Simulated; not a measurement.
Input (B2PLYP/def2-TZVPD):

Input:
```yaml
crystal:
  periodic: [false, false, false]
  atoms:
    - {symbol: Hg, position_ang: [0.00000000, 0.00000000, 0.00000000]}
    - {symbol: Cl, position_ang: [0.00000000, 0.00000000, 2.27953453]}
    - {symbol: Cl, position_ang: [-0.00000000, -0.00000000, -2.27953453]}
basis:
  gaussian:
    orbitals: def2-TZVPD
hamiltonian:
  xc: {name: B2PLYP}
total_charge: 1
magnetization: {spin_polarized: true, initial_magnetization: 1}
correlation: {electrons: outside_noble_gas}
```

End of the output:

```
WARN dft: RAYON_NUM_THREADS=1 ignored (pool sized by the plan → 1); use --threads N
Functional definition: B2PLYP
integrals: 0.15 GiB planned
917 factors; integrals over basis functions are off by at most 8.0e-4 eV
mean field: 0.91 GiB planned
mean field evaluation 1: about -29190.3571 eV, gradient 2.6e1 eV
mean field evaluation 2: about -29190.5662 eV, gradient 2.6e1 eV
mean field evaluation 4: about -29193.9496 eV, gradient 2.0e0 eV
mean field evaluation 8: about -29193.9852 eV, gradient 2.1e-1 eV
mean field evaluation 16: about -29193.9858 eV, gradient 1.4e-4 eV
mean field evaluation 32: about -29194.0088 eV, gradient 3.0e-5 eV
mean field evaluation 64: about -29193.7599 eV, gradient 1.1e0 eV
mean field -29194.00878445 eV, -1072.8600344186 hartree, gradient 2.0e-6 eV, S^2 0.759772; 8 other end points of the search recorded, 0 dependent functions left out
14 core orbitals not correlated
reference -29194.00894930 eV, -1072.8600404767 hartree; 13, 12 occupied and 111, 112 virtual orbitals, 917 factors
second order -22.45115078 eV of doubles, -0.00000000 eV of singles
Total energy: -29200.07076001 eV, -1073.0828079115 hartree
```
